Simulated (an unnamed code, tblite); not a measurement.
Removing and adding an electron: Cu(THT)(vinyl) (C₆H₁₁CuS). The state is a singlet with charge 0. Geometry: PBE-D4/def2-SVP. The unnamed code, gas phase; energy differences of separate SCF runs; the oxidised species was run as a doublet alone; the reduced species was run as a doublet alone.

```xyz
19

Cu    0.734    0.784   -1.125
S    -0.823    1.328    0.399
C    -0.025    0.600    1.929
C    -0.791   -0.691    2.247
C    -1.290   -1.275    0.919
C    -1.962   -0.123    0.177
H    -0.078    1.353    2.738
H     1.037    0.413    1.681
H    -0.144   -1.401    2.801
H    -1.660   -0.461    2.900
H    -0.432   -1.647    0.317
H    -1.993   -2.121    1.071
H    -2.083   -0.293   -0.910
H    -2.945    0.143    0.616
C     2.033    0.272   -2.389
C     2.511    1.059   -3.381
H     2.464   -0.752   -2.353
H     2.169    2.100   -3.535
H     3.277    0.712   -4.104
```

The xTB rows come from tblite.

Question: Estimate orbital energies and vertical ionisation energies and electron affinities at: GFN1-xTB; GFN2-xTB; PBE-D4/def2-SVP; PBE-D4/def2-TZVP; r2SCAN-D4/def2-TZVP; PBE0-D4/def2-SVP; PBE0-D4/def2-TZVP.

Answer: 
```
              level  −HOMO (eV)  vertical IE (eV)  −LUMO (eV)  vertical EA (eV)  HOMO–LUMO gap (eV)  IE − EA (eV)                       remarks
           GFN1-xTB        9.94             12.69        7.05              4.39                2.90          8.29                             –
           GFN2-xTB        8.49             11.51        6.76              4.04                1.73          7.47                             –
    PBE-D4/def2-SVP        4.33                 –        1.09             -1.26                3.24             –  HOMO above zero (-1 doublet)
   PBE-D4/def2-TZVP        4.61              7.56        1.43                 –                3.18             –                             –
r2SCAN-D4/def2-TZVP        4.67              7.46        1.22                 –                3.44             –                             –
   PBE0-D4/def2-SVP        5.43                 –        0.12             -1.50                5.31             –  HOMO above zero (-1 doublet)
  PBE0-D4/def2-TZVP        5.68              7.51        0.48                 –                5.20             –                             –
```

   A HOMO above zero means that the electron is unbound at that level or that self-interaction error raises the level; the energy of removing that electron tells which. Raw xTB energy differences between charge states are shifted by several eV; the methods need an empirical correction for them. Sets without diffuse functions give affinities that are too small. A negative affinity means that the extra electron isn't bound; its size then hangs on the basis.

Wall time of the runs with 19 atoms in the input: PBE-D4/def2-SVP single point in the unnamed code (2 runs), 2.2 to 4.3 s each on 4 threads; PBE0-D4/def2-SVP single point in the unnamed code (2 runs), 3.4 to 12 s each on 4 threads; PBE-D4/def2-TZVP single point in the unnamed code (2 runs), 3.9 to 12 s each on 4 threads; r2SCAN-D4/def2-TZVP single point in the unnamed code (2 runs), 6.5 to 17 s each on 4 threads; PBE0-D4/def2-TZVP single point in the unnamed code (2 runs), 15 to 28 s each on 4 threads. They ran on Intel Xeon Platinum 8581C. The hosts were shared, so the times are rough. The unnamed code was a development build.
